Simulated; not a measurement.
Someone proposes this structure and relaxes it. [ZnCl2]+ (intended: bonds Zn1–Cl2, Zn1–Cl3), positions of Zn1 and Cl3 exchanged.

```xyz
3

Zn    -1.5190    -0.3776     1.4564
Cl     1.5190     0.3776    -1.4564
Cl     0.0000     0.0000     0.0000
```
Charge +1, spin multiplicity 2.

What does the optimisation end at, by r2SCAN/def2-TZVP, unrestricted as run?

After 6 energy evaluations the energy has fallen by 1.70 kcal/mol and it keeps the bonding that the shown geometry already has, which is not the intended one. The end point (C∞v): saddle of order 2, 197i, 197i cm⁻¹. The lowest imaginary mode moves mainly Cl3, Cl2. The symmetry of the start probably held the run here.
Followed downhill from there, the structure relaxes by a further 10.4 kcal/mol and now the bonds are those of the previous point (now against before: Cl–Zn 2.49 against 2.30 Å; Cl–Cl 2.00 against 2.05 Å; sorted bond angles differing by up to 80°). The end point (Cs): minimum.

Final geometry:
Bond lengths (Å): Zn1–Cl3 2.486, Cl2–Cl3 1.998; angles (°): Zn1–Cl3–Cl2 99.5.

Another start of this set ends 35.4 kcal/mol lower at this level (the intended structure, bonds Zn1–Cl2, Zn1–Cl3; D∞h). At the end point <S²> = 0.75. The multiplicity was held at 2; other spin states were not compared, and one may lie lower. Bonds are judged by distance (1.2 times the sum of covalent radii, 1.32 for bridging hydrogen, 1.5 where pieces are held stiffly; atoms across a flat four-ring of two O, N, S or halogen bridges, and doubly bridged s-block atoms, are not joined).
